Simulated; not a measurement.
Species: Pd2+. Configuration: [Kr] 4d8. All-electron calculation, scalar-relativistic Kohn-Sham, BLYP, spin-polarised, spherical densities, point nucleus; open shells are filled with parallel spins first (spin-orbit coupling, left out, can overturn this in heavy ions). Program: a radial shooting solver on a logarithmic mesh with Libxc functionals.

Unscreened Slater integrals over Kohn-Sham orbitals (cm^-1). They are taken over the spin-up orbitals.

integral,value
"F0(4d,4d)",145360
"F2(4d,4d)",72150
"F4(4d,4d)",47030
"F0(4d,4p)",163950
"F2(4d,4p)",80272
"G1(4d,4p)",100690
"G3(4d,4p)",61412
"F0(4d,4s)",169180
"G2(4d,4s)",73564
"F0(4p,4p)",191300
"F2(4p,4p)",100270
"F0(4p,4s)",199680
"G1(4p,4s)",135420
"F0(4s,4s)",209400

Derived for the open shells (J is the average intra-shell exchange parameter used in DFT+U). 4d: Racah B = F2/49 - 5 F4/441 = 939.2 cm^-1, C = 35 F4/441 = 3733 cm^-1, C/B = 3.97, F4/F2 = 0.652, J = (F2 + F4)/14 = 8513 cm^-1.

Timing: the run behind this took 0.27 s of wall time on one thread (processor not recorded).
